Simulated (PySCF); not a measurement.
Geometry (Å), atoms numbered from 1 in this order:
```xyz
40

C     0.633   -2.482   -0.371
C    -0.489   -1.439   -0.320
C    -1.195   -1.416   -1.676
C    -1.462   -1.944    0.759
P     0.235    0.220    0.333
C    -1.041    1.602   -0.078
C    -0.681    2.804    0.811
C    -1.143    2.058   -1.534
C    -2.429    1.153    0.391
C     1.824    0.590   -0.689
C     1.783    0.309   -2.192
C     2.956   -0.229   -0.046
C     2.214    2.057   -0.477
H     0.184   -3.476   -0.530
H     1.340   -2.312   -1.194
H     1.197   -2.522    0.573
H    -2.095   -0.788   -1.671
H    -1.518   -2.438   -1.939
H    -0.540   -1.061   -2.483
H    -1.790   -2.965    0.500
H    -2.362   -1.327    0.859
H    -0.970   -1.984    1.743
H    -1.474    3.566    0.728
H     0.263    3.284    0.532
H    -0.608    2.503    1.867
H    -0.209    2.506   -1.900
H    -1.413    1.238   -2.212
H    -1.926    2.831   -1.622
H    -2.861    0.361   -0.234
H    -2.414    0.806    1.436
H    -3.115    2.016    0.339
H     1.631   -0.755   -2.416
H     2.747    0.598   -2.645
H     0.995    0.878   -2.704
H     3.002   -0.053    1.039
H     2.858   -1.308   -0.209
H     3.920    0.082   -0.483
H     2.233    2.323    0.591
H     1.553    2.759   -1.001
H     3.232    2.212   -0.874
```

Geometry: PBE0-D3(BJ)/def2-SVP; GIAO shifts from PySCF, gas phase, non-relativistic, averaged over equivalent atoms.

At HF/pcSseg-1 (363 basis functions, 110 s wall time on 1 thread of an Arm Neoverse V1, shared host):
| atoms | δ (ppm) |
| --- | --- |
| C1/C3/C4/C7/C8/C9/C11/C12/C13 | 30.4 |
| C2/C6/C10 | 26.3 |
| P5 | 34.4 |
| H14/H15/H16/H17/H18/H19/H20/H21/H22/H23/H24/H25/H26/H27/H28/H29/H30/H31/H32/H33/H34/H35/H36/H37/H38/H39/H40 | 1.12 |

Shifts are taken against calculated references (same method and geometry level): TMS for 13C (σref 190.85) and 1H (σref 31.69); H3PO4 for 31P (σref 356.22).

Task: Predict the values at PBE0/pcSseg-1 on the same geometry.

Result: 
```tsv
atoms	δ at PBE0/pcSseg-1	change
C1/C3/C4/C7/C8/C9/C11/C12/C13	33.3	+2.9
C2/C6/C10	36.8	+10.5
P5	42.8	+8.4
H14/H15/H16/H17/H18/H19/H20/H21/H22/H23/H24/H25/H26/H27/H28/H29/H30/H31/H32/H33/H34/H35/H36/H37/H38/H39/H40	1.30	+0.18
```

Shifts are taken against calculated references (same method and geometry level): 13C (σ = 184.41 ppm) and 1H (σ = 31.27 ppm) against TMS; 31P (σ = 310.13 ppm) vs H3PO4.

The largest change is at C2/C6/C10 (fully substituted sp3 carbon bonded to P). Cost: 363 basis functions, 3.5 min wall time on 1 thread of an Arm Neoverse V1, shared host.

The carbons averaged at δ 30.4 differ by 8 ppm in this conformer. Experimental scales use liquid or dissolved standards, which lie at an offset from isolated H3PO4.
